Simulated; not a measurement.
Kohn–Sham single points on CH₈AlPSi₂, SMILES `[AlH2][PH][SiH]1C[SiH2]1`.

```yaml
crystal:
  periodic: [false, false, false]
  atoms:
    - {symbol: Al, position_ang: [-1.892046, 0.423588, 0.161329]}
    - {symbol: P, position_ang: [-1.399685, -1.684776, 1.332594]}
    - {symbol: Si, position_ang: [0.392149, -0.483596, 1.085385]}
    - {symbol: C, position_ang: [1.717031, -0.481582, -0.206795]}
    - {symbol: Si, position_ang: [0.616562, 0.939741, -0.857667]}
    - {symbol: H, position_ang: [-2.379873, 1.584266, 1.125031]}
    - {symbol: H, position_ang: [-2.490750, 0.106276, -1.273790]}
    - {symbol: H, position_ang: [-1.151205, -2.316953, 0.078826]}
    - {symbol: H, position_ang: [0.710761, 0.442083, 2.198997]}
    - {symbol: H, position_ang: [2.718139, -0.229958, 0.134131]}
    - {symbol: H, position_ang: [1.719334, -1.342148, -0.873346]}
    - {symbol: H, position_ang: [0.251270, 0.731845, -2.277880]}
    - {symbol: H, position_ang: [1.208612, 2.276412, -0.612115]}
basis:
  gaussian: {orbitals: def2-TZVPP}
hamiltonian: {xc: pbe, dispersion: d4}
output: {forces: true, orbitals: {seedname: orbitals}}
```

```sh
$ dft run in.yaml --threads 4 --pin off --events-out ev --progress --plain --max-ram 10444MiB
```

Shortened log:

```
Functional definition: PBE
1784 factors; their error is unknown
mean field evaluation 1: about -32780.6773 eV, gradient 6.7e1 eV
mean field evaluation 2: about -32751.3249 eV, gradient 1.1e2 eV
mean field evaluation 4: about -32791.0636 eV, gradient 1.4e1 eV
mean field evaluation 8: about -32791.7415 eV, gradient 1.4e-1 eV
mean field evaluation 16: about -32791.6928 eV, gradient 4.9e-3 eV
mean field -32791.69283800 eV, -1205.0724847889 hartree, gradient 2.4e-5 eV, S^2 0.000000; 0 other end points of the search recorded, 0 dependent functions left out
reference -32791.69289211 eV, -1205.0724867773 hartree; 35, 35 occupied and 276, 276 virtual orbitals, 1784 factors
Total energy: -32792.12536955 eV, -1205.0883800299 hartree
Atom 0 at    -1.892046     0.423588     0.161329 Å, force     0.040685     0.047924    -0.012704 eV/Å
Atom 1 at    -1.399685    -1.684776     1.332594 Å, force    -0.209766    -0.108279     0.256124 eV/Å
Atom 2 at     0.392149    -0.483596     1.085385 Å, force    -0.020351    -0.079586     0.100814 eV/Å
Atom 3 at     1.717031    -0.481582    -0.206795 Å, force     0.069134     0.004179    -0.064632 eV/Å
Atom 4 at     0.616562     0.939741    -0.857667 Å, force    -0.136059     0.086180     0.001987 eV/Å
Atom 5 at    -2.379873     1.584266     1.125031 Å, force    -0.032940     0.069819     0.062438 eV/Å
Atom 6 at    -2.490750     0.106276    -1.273790 Å, force    -0.039836    -0.029298    -0.091844 eV/Å
Atom 7 at    -1.151205    -2.316953     0.078826 Å, force     0.038950    -0.092964    -0.175673 eV/Å
Atom 8 at     0.710761     0.442083     2.198997 Å, force     0.028042     0.110848     0.124362 eV/Å
Atom 9 at     2.718139    -0.229958     0.134131 Å, force     0.198251     0.039674     0.061120 eV/Å
Atom 10 at     1.719334    -1.342148    -0.873346 Å, force     0.013628    -0.166203    -0.121094 eV/Å
Atom 11 at     0.251270     0.731845    -2.277880 Å, force    -0.023014    -0.025280    -0.161129 eV/Å
Atom 12 at     1.208612     2.276412    -0.612115 Å, force     0.073277     0.142986     0.020231 eV/Å
Dipole moment:     0.624839    -0.137708    -0.094021 e Å
```

Hardware: 4 threads of an Arm Neoverse V2 on a shared host. Wall time 3.6 s, peak host memory 0.56 GiB.

The same input with `hamiltonian: {xc: {name: B2PLYP}}` and no forces (abridged; 8.5 s):

```
Functional definition: B2PLYP
mean field evaluation 16: about -32788.8898 eV, gradient 2.2e-4 eV
mean field -32788.88977370 eV, -1204.9694740757 hartree, gradient 1.1e-6 eV, S^2 0.000000
21 core orbitals not correlated: weight in the atoms' cores, before any rotation towards them, 1.000 or more for the frozen orbitals, at most 0.000 for the correlated occupied ones
second order -22.52549549 eV of doubles, -0.00000000 eV of singles
Total energy: -32794.97186744 eV, -1205.1929868981 hartree
```

With the line `hamiltonian: {xc: {name: BLYP}, dispersion: d4}` and no forces (abridged; 3.1 s):

```
Functional definition: BLYP
mean field evaluation 16: about -32808.1525 eV, gradient 7.2e-4 eV
mean field -32808.15251109 eV, -1205.6773666179 hartree, gradient 3.4e-5 eV, S^2 0.000000
Total energy: -32809.06614644 eV, -1205.7109420978 hartree
```

The same input with `hamiltonian: {xc: {name: wB97X-V}}` and no forces (abridged; 12 s):

```
Functional definition: wB97X-V
mean field evaluation 16: about -32804.1595 eV, gradient 5.5e-5 eV
mean field -32804.15950436 eV, -1205.5306263274 hartree, gradient 5.5e-5 eV, S^2 0.000000
Total energy: -32804.15950173 eV, -1205.5306262308 hartree
```

With the line `hamiltonian: {xc: {name: B97M-V}}` and no forces (abridged; 13 s):

```
Functional definition: B97M-V
mean field evaluation 16: about -32802.0341 eV, gradient 1.3e-3 eV
mean field -32802.03412542 eV, -1205.4525200920 hartree, gradient 2.7e-5 eV, S^2 0.000000
Total energy: -32802.03420422 eV, -1205.4525229876 hartree
```

The same input with `hamiltonian: {xc: {name: PBE-QIDH}}` and no forces (abridged; 9 s):

```
Functional definition: PBE-QIDH
mean field evaluation 16: about -32778.3705 eV, gradient 3.4e-4 eV
mean field -32778.37047683 eV, -1204.5828970460 hartree, gradient 3.7e-6 eV, S^2 0.000000
21 core orbitals not correlated: weight in the atoms' cores, before any rotation towards them, 1.000 or more for the frozen orbitals, at most 0.000 for the correlated occupied ones
second order -20.78363091 eV of doubles, -0.00000000 eV of singles
Total energy: -32785.29837031 eV, -1204.8374924354 hartree
```
